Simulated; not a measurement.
Reactions of F$_{3}$HOZr (`[OH][Zr]([F])([F])[F]`).

Calculated with an electronic-structure code (gas phase, PBE0-D4/def2-TZVP geometries, no zero-point term in ΔE). CCSD(T)/CBS is the MP2 limit (def2-TZVPP, def2-QZVPP) plus CCSD(T) − MP2 in def2-TZVPP, frozen cores. This one scheme is used for every species. DFT in def2-TZVPP. B3LYP here is the variant with VWN-RPA as its local correlation; programs differ in this. Elements past krypton have def2 core potentials. For Br, Ge, I, Se, Zr outer-core shells are correlated without core-valence functions, which leaves a few kJ/mol of doubt a bond. Scalar relativity is left out up to krypton. Each species was taken in one conformer, which may not be the lowest.

```
                                                                                              reaction  ωB97M-V (eV)  B3LYP-D4 (eV)  PBE0-D4 (eV)  ωB97X-V (eV)  CCSD(T)/CBS(def2) (eV)
                        `[OH][Zr]([F])([F])[F]` + `C=CC(=O)Cl` → `[F][Zr]([F])([F])[Cl]` + `C=CC(=O)O`         -0.71          -0.65         -0.74         -0.73                   -0.66
                         `[OH][Zr]([F])([F])[F]` + `NC(S)C=O` → `[NH2][Zr]([OH])([F])[F]` + `O=CC(F)S`          1.44           1.42          1.45          1.47                    1.46
                               `[OH][Zr]([F])([F])[F]` + `CC(C)N` → `CC(C)[NH][Zr]([F])([F])[F]` + H₂O          0.67           0.64          0.61          0.69                    0.57
                                           `[OH][Zr]([F])([F])[F]` + HI → `[F][Zr]([F])([F])[I]` + H₂O         -0.08          -0.08         -0.18         -0.05                   -0.16
         `[OH][Zr]([F])([F])[F]` + `B[CH2][GeH2][SeH]` → `[OH][Zr]([F])([F])[SeH]` + `B[CH2][GeH2][F]`          0.82           0.83          0.84          0.83                    0.79
                           `[OH][Zr]([F])([F])[F]` + `Br[Si]Br` → `[OH][Zr]([F])([F])[Br]` + `F[Si]Br`         -0.29          -0.24         -0.21         -0.28                   -0.31
                                          `[OH][Zr]([F])([F])[F]` + H–F → `[F][Zr]([F])([F])[F]` + H₂O         -0.47          -0.47         -0.46         -0.48                   -0.41
                                        `[OH][Zr]([F])([F])[F]` + HBr → `[OH][Zr]([F])([F])[Br]` + H–F          0.20           0.21          0.12          0.24                    0.09
`[OH][Zr]([F])([F])[F]` + `C=C[Si](N)(Cl)O[SiH3]` → `[NH2][Zr]([F])([F])[F]` + `C=C[Si](O)(Cl)O[SiH3]`          0.28           0.26          0.27          0.29                    0.27
                                       `[OH][Zr]([F])([F])[F]` + H₂Se → `[F][Zr]([F])([F])[SeH]` + H₂O          0.45           0.44          0.34          0.49                    0.37
```

Largest T1 diagnostic: 0.018, for `[F][Zr]([F])([F])[F]`.

Wall-clock times of runs on species here (2 to 16 atoms): PBE0-D4/def2-TZVPP single point (26 runs), 0.15 to 8.5 s each on 2 to 4 threads, plus one NVIDIA H100 GPU for 3 of the runs; wB97X-V/def2-TZVPP single point (26 runs), 0.4 to 16 s each on 2 to 4 threads, plus one NVIDIA H100 GPU for 3 of the runs; MP2/def2-QZVPP single point (20 runs), 4.6 to 35 s each on 2 to 4 threads, plus one NVIDIA H100 GPU for 4 of the runs; CCSD(T)/def2-TZVPP single point (26 runs), 0.25 s to 4.7 min each on 2 to 4 threads, plus one NVIDIA H100 GPU for 4 of the runs. They ran on various AMD EPYC, Arm Neoverse and Intel Xeon processors (where recorded). Some hosts and some GPUs were shared, so the times are rough. The program was a development build.
